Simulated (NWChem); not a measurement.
System: C$_{4}$H$_{14}$Al$_{2}$O$_{2}$; SMILES of its parts [CH3][Al]([CH3])[OH].[CH3][Al]([CH3])[OH]

NWChem input:

```
start job
memory heap 200 mb stack 900 mb global 1100 mb
geometry units angstroms noautosym nocenter noautoz
  Al     0.000000     1.457356     0.000000
  Al     0.000000    -1.457356     0.000000
  O      0.000000     0.000000     1.201909
  H      0.000000     0.000000     2.169566
  C      1.724315     2.408576     0.000000
  H      1.833650     3.068467    -0.888066
  H      2.588034     1.710622     0.000000
  H      1.833650     3.068467     0.888066
  C     -1.724315     2.408576     0.000000
  H     -1.833650     3.068467    -0.888066
  H     -1.833650     3.068467     0.888066
  H     -2.588034     1.710622     0.000000
  O      0.000000     0.000000    -1.201909
  H      0.000000     0.000000    -2.169566
  C      1.724315    -2.408576     0.000000
  H      1.833650    -3.068467    -0.888066
  H      1.833650    -3.068467     0.888066
  H      2.588034    -1.710622     0.000000
  C     -1.724315    -2.408576     0.000000
  H     -1.833650    -3.068467    -0.888066
  H     -2.588034    -1.710622     0.000000
  H     -1.833650    -3.068467     0.888066
end
basis spherical
  Al library 6-31g*
  O library 6-31g*
  H library 6-31g*
  C library 6-31g*
end
dft
  xc hfexch
  iterations 150
  mulliken
end
task dft energy
esp
  recalculate
  probe 0.07
  range 0.3
  factor 1.0
  spacing 0.02
end
task esp
```

Excerpt of the output:

```
             Northwest Computational Chemistry Package (NWChem) 7.3.0
             --------------------------------------------------------

                             Geometry "geometry" -> ""
                             -------------------------

 Output coordinates in angstroms (scale by  1.889725989 to convert to a.u.)

  No.       Tag          Charge          X              Y              Z
 ---- ---------------- ---------- -------------- -------------- --------------
    1 Al                  13.0000     0.00000000     1.45735600     0.00000000
    2 Al                  13.0000     0.00000000    -1.45735600     0.00000000
    3 O                    8.0000     0.00000000     0.00000000     1.20190900
    4 H                    1.0000     0.00000000     0.00000000     2.16956600
    5 C                    6.0000     1.72431500     2.40857600     0.00000000
    6 H                    1.0000     1.83365000     3.06846700    -0.88806600
    7 H                    1.0000     2.58803400     1.71062200     0.00000000
    8 H                    1.0000     1.83365000     3.06846700     0.88806600
    9 C                    6.0000    -1.72431500     2.40857600     0.00000000
   10 H                    1.0000    -1.83365000     3.06846700    -0.88806600
   11 H                    1.0000    -1.83365000     3.06846700     0.88806600
   12 H                    1.0000    -2.58803400     1.71062200     0.00000000
   13 O                    8.0000     0.00000000     0.00000000    -1.20190900
   14 H                    1.0000     0.00000000     0.00000000    -2.16956600
   15 C                    6.0000     1.72431500    -2.40857600     0.00000000
   16 H                    1.0000     1.83365000    -3.06846700    -0.88806600
   17 H                    1.0000     1.83365000    -3.06846700     0.88806600
   18 H                    1.0000     2.58803400    -1.71062200     0.00000000
   19 C                    6.0000    -1.72431500    -2.40857600     0.00000000
   20 H                    1.0000    -1.83365000    -3.06846700    -0.88806600
   21 H                    1.0000    -2.58803400    -1.71062200     0.00000000
   22 H                    1.0000    -1.83365000    -3.06846700     0.88806600

 Effective nuclear repulsion energy (a.u.)     549.0353502581

  xc_inp: hfexch multiplicative factor not found.

                                 NWChem DFT Module
                                 -----------------

 Summary of "ao basis" -> "ao basis" (spherical)
 ------------------------------------------------------------------------------
       Tag                 Description            Shells   Functions and Types
 ---------------- ------------------------------  ------  ---------------------
 Al                          6-31g*                  8       18   4s3p1d
 O                           6-31g*                  6       14   3s2p1d
 H                           6-31g*                  2        2   2s
 C                           6-31g*                  6       14   3s2p1d

[...]

                     NWChem Electrostatic Potential Fit Module
                     -----------------------------------------

 Atom parameters

 Number of atoms is                                   22
 Number of basis functions is                        148

 Grid parameters

 Maximum number of grid points is                  75722
 Number of grid points is                          75721
 Grid range                                     0.300000 nm
 Grid spacing                                   0.020000 nm
 Probe radius                                   0.070000 nm
 Atom radius factor                             1.000000

 Atomic radii

    1    0.100000
    6    0.147000
    8    0.136000
   13    0.195000
 FASTESP  F
  using M.O. file = ./job.movecs

    Atom              Coordinates                           Charge

                                                  ESP

    1 Al    0.000000    0.145736    0.000000    1.003624
    2 Al    0.000000   -0.145736    0.000000    1.001872
    3 O     0.000000    0.000000    0.120191   -0.820177
    4 H     0.000000    0.000000    0.216957    0.458940
    5 C     0.172432    0.240858    0.000000   -0.567506
    6 H     0.183365    0.306847   -0.088807    0.075869
    7 H     0.258803    0.171062    0.000000    0.094143
    8 H     0.183365    0.306847    0.088807    0.075866
    9 C    -0.172432    0.240858    0.000000   -0.562905
   10 H    -0.183365    0.306847   -0.088807    0.074495
   11 H    -0.183365    0.306847    0.088807    0.074938
   12 H    -0.258803    0.171062    0.000000    0.092604
   13 O     0.000000    0.000000   -0.120191   -0.819190
   14 H     0.000000    0.000000   -0.216957    0.458888
   15 C     0.172432   -0.240858    0.000000   -0.561420
   16 H     0.183365   -0.306847   -0.088807    0.074386
   17 H     0.183365   -0.306847    0.088807    0.074651
   18 H     0.258803   -0.171062    0.000000    0.091612
   19 C    -0.172432   -0.240858    0.000000   -0.561963
   20 H    -0.183365   -0.306847   -0.088807    0.074312
   21 H    -0.258803   -0.171062    0.000000    0.091999
   22 H    -0.183365   -0.306847    0.088807    0.074963
                                            ------------
                                                0.000000

 Dipole moment                                  0.000686

 Quadrupole moment Qxx                        -16.953154
                   Qyy                        -15.692507
                   Qzz                         32.645661

 RMS deviation kJ/mol                           0.037689

 RRMS %                                        25.782195
```

Level: Hartree-Fock/6-31G* (spherical d). Structure relaxed at the PBE-D3(BJ)/def2-SVP level. No frequency run checked for a minimum.
